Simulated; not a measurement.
Program: an electronic-structure code. Geometries: PBE0-D4/def2-TZVP. ΔE: electronic, gas phase. CCSD(T)/CBS is the MP2 limit (def2-TZVPP, def2-QZVPP) plus CCSD(T) − MP2 in def2-TZVPP, frozen cores. Functionals use def2-TZVPP. Elements past krypton have def2 core potentials. For In outer-core shells are correlated without core-valence functions, which leaves a few kJ/mol of doubt a bond. Each species was taken in one conformer, which may not be the lowest.

Consider the ligand exchange at the In–S bond: `[CH3][InH][S][SiH3]` + `CCO` → `CC[O][InH][CH3]` + `[SiH3]S`.

Task: Is it downhill or uphill in electronic energy at CCSD(T)/CBS, and by how much? (Estimate.)

Result: the program gave: Uphill: ΔE = +70.1 kJ/mol.

Task: What do these levels give: r2SCAN-D4, PBE0, r2SCAN0, MP2/def2-SVP, MP2/def2-QZVPP, MP2/CBS(def2)? (An estimate is asked.)

Result: the program gave: r2SCAN-D4 70.0, PBE0 78.8, r2SCAN0 78.5, MP2/def2-SVP 66.0, MP2/def2-QZVPP 73.7, MP2/CBS(def2) 74.9 kJ/mol.

Largest T1 diagnostic among the species: 0.015.

From PBE to PBE0 (25 % exact exchange), in def2-TZVPP and without D4, ΔE moves by +9.2 kJ/mol. Leaving LDA and LC-ωPBE aside and taking each functional with its dispersion term where it has one, the values, not all of them listed here, spread over 21.5 kJ/mol, from BLYP-D4 to PBE-QIDH.

Wall times of runs on species here: PBE0-D4/def2-TZVP vibrational analysis (4 runs), 28 s to 4 min each. They ran on 2 to 4 threads of AMD EPYC 7R13 or Intel Xeon Platinum 8259CL (where recorded), plus one NVIDIA H100 GPU for one of the runs. Some shared hosts and GPUs; development build.
